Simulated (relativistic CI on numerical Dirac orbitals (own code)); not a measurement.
Rn7+: sensitivity of the levels to the model

Base calculation: Dirac-Coulomb-Breit CI, orbitals from a KLI potential per configuration, model QED, unscaled Slater integrals.

Configurations in the expansion (outside the closed core [Xe] 4f14): 5d10 6s, 5d10 6p, 5d10 6d, 5d9 6s2, 5d10 6f, 5d10 5f, 5d9 6s 5f, 5d10 6g, 5d10 7s, 5d9 6s 6p, 5d10 7p, 5d9 6s 5g, 5d10 7d, 5d10 5g, 5d10 8s, 5d10 8p, 5d9 6s 6d, 5d10 8d, 5d9 6s 7s, 5d9 6s 7p. Double excitations out of closed p, d and f shells are left out; levels of such configurations are missing from the list, as are those of other unlisted configurations, and high levels can miss mixing partners.

Variants: (1) one mean potential for all configurations. Shifts of the energy above 5d10 6s 2S_1/2, in cm⁻¹, for the lowest level and the first level of each name with at least 55 % of one term (blank where a level changes its place among those of its configuration and J or its character, or is not in the variant):

```
            Level    Base   Δ(1)
   5d10 6s 2S_1/2       0      0
  5d10 6p 2P°_1/2  115447    -47
  5d10 6p 2P°_3/2  167194    -98
   5d9 6s2 2D_5/2  276923  +1524
  5d10 5f 2F°_5/2  298366    -40
  5d10 5f 2F°_7/2  299641    -97
   5d9 6s2 2D_3/2  312622  +1813
   5d10 6d 2D_3/2  332374   +412
   5d10 6d 2D_5/2  339122   +383
   5d10 7s 2S_1/2  381923   +675
5d9 6s 6p 4F°_3/2  407679  +2829
5d9 6s 6p 4D°_1/2  422189  +2840
5d9 6s 6p 4F°_9/2  422691  +2950
  5d10 7p 2P°_1/2  429657   +960
5d9 6s 6p 4D°_7/2  433335  +3003
5d9 6s 6p 2P°_1/2  436265  +3230
  5d10 7p 2P°_3/2  448811  +1024
5d9 6s 6p 4P°_1/2  458218  +3431
5d9 6s 6p 2F°_7/2  462060  +3159
  5d10 6f 2F°_5/2  506003   +851
  5d10 6f 2F°_7/2  506900   +664
5d9 6s 6p 2D°_3/2  508189  +3522
```

At this charge configurations can still be misplaced by up to about 7 % of their energy. Levels and lines within the n = 5 or 6 shells can be off by up to 10 % or somewhat more, and those that change n by about 2 %, since core polarisation is missing. Levels that differ in their count of f electrons can be misplaced by several ten thousand cm⁻¹, since the correlation energy of f electrons is missing or only estimated; rates across such gaps can be off by orders of magnitude.

Ionisation energy from the two ground configurations alone: base 102.201 eV. The NIST ASD value (theoretical) is 102 eV.

LS names give the leading component of a level, which can be under half, so a name can repeat, a term be missing and a line seem to break the LS rules.

Timing: of two timed runs behind this, the shorter took 0.67 s of wall time and the longer 2.3 s, on one thread of Arm Neoverse V1. The hosts were shared, so the times are rough.
